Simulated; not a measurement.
Reading a saddle point

A first-order saddle point of CH₅AlBrF, singlet, PBE0-D4/def2-TZVP, with one imaginary mode of 283i cm⁻¹:

```
atom    x (Å)    y (Å)    z (Å)
 Al1  -0.5931   0.1652  -0.4062
  H2   0.0142   0.7762  -1.7861
  C3   0.2986  -1.2454   0.5718
  F4  -2.2043   0.4820  -0.2173
  H5   0.4813   1.9273  -0.9266
 Br6   0.5785   2.5011   0.4550
  H7   1.3846  -1.1764   0.4720
  H8   0.0493  -1.2016   1.6352
  H9  -0.0092  -2.2283   0.2022
```

Program: an electronic-structure code. Basis: def2-TZVPP and def2-QZVPP. Cores are frozen in the correlated methods. Filled d shells of the heavier atoms are correlated. The def2 sets are not built for correlating such inner shells, so the correlated values are less sure here. Extrapolation: Hartree–Fock as exp(−7.88 √X), correlation as X^−2.97.

(1) Which contacts change along the imaginary mode, and what lies on either side? (Judge from chemistry; the calculation decides.)

(2) Which side is lower, and how far does the saddle lie above each? (Judge from chemistry; the value comes from the calculation.)

No T1 diagnostic of these runs exceeds 0.010.

Results:

(1) By the calculation: The step is CH₄AlF ([CH3][AlH][F]) + HBr → CH₃AlBrF ([CH3][Al]([F])[Br]) + H₂, with the molecules in contact on both sides. Shortening one way: Al1–Br6, H2–H5; lengthening the same way: Al1–H2, H5–Br6.
| pair | one side (Å) | saddle (Å) | other side (Å) |
| --- | --- | --- | --- |
| Al1–Br6 | 2.83 | 2.75 | 2.26 |
| H2–H5 | 3.73 | 1.51 | 0.75 |
| Al1–H2 | 1.58 | 1.63 | 2.35 |
| H5–Br6 | 1.43 | 1.50 | 3.17 |

(2) The calculation gives: The side with Al1–Br6, H2–H5 short is lower by 30.84 kcal/mol; the saddle lies 36.52 kcal/mol above it and 5.68 kcal/mol above the other (CCSD(T) at an estimated basis limit (MP2 extrapolated from triple and quadruple zeta, plus CCSD(T) − MP2 in triple zeta); electronic energies).

Labels in which every atom is bracketed show which atoms are joined, not bond orders.

For scale, one of the runs: CCSD(T)/def2-TZVPP, 222 basis functions, launched by `dft run in.yaml --threads 4 --pin off --events-out ev --progress --plain --max-ram 9574MiB`. Hardware: 4 CPU threads of an Arm Neoverse V2, shared host. Wall time 2.1 min; peak host memory 3.5 GiB.
